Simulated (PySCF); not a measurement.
A series of related compounds: `C=CC[P@@](=O)([O-])C(C)C`, [C$_{6}$H$_{12}$O$_{2}$P]-; SMILES CCC[P@](=O)([O-])c1ccoc1, [C$_{7}$H$_{10}$O$_{3}$P]-; SMILES CC(C)P(=O)([O-])C(C)C, [C$_{6}$H$_{14}$O$_{2}$P]-; `CCCP(=O)([O-])CCC`, [C$_{6}$H$_{14}$O$_{2}$P]-; SMILES [O-][P@](CCC)(=O)C(C)C, [C$_{6}$H$_{14}$O$_{2}$P]-.

[PySCF 2.14.0 with density-fitted response routines: PBE0/pcSseg-1 with gauge-including orbitals; GFN2-xTB geometry; equivalent nuclei averaged; no solvent; non-relativistic Hamiltonian; a single conformation]

Shifts are taken against calculated references (same method and geometry level): 31P against H3PO4.

How does the 31P shift change along the series?

Answers


```tsv
compound	change	δ (ppm)	HOMO–LUMO gap (eV)
C=CC[P@@](=O)([O-])C(C)C	nPr replaced by allyl	4.8	5.99
CCC[P@](=O)([O-])c1ccoc1	iPr replaced by 3-furyl	-15.3	6.08
CC(C)P(=O)([O-])C(C)C	nPr replaced by iPr	10.7	6.82
CCCP(=O)([O-])CCC	iPr replaced by nPr	-1.7	6.80
CCC[P@](=O)([O-])C(C)C	base	4.5	6.81
```

Run times: 5 timed runs behind this (PBE0/pcSseg-1 NMR shielding; inputs of 21 to 23 atoms) took 51 s to 2.9 min of wall time each (median 60 s), on one thread of various Arm Neoverse and Intel Xeon processors (where recorded). Some hosts were shared with other jobs.
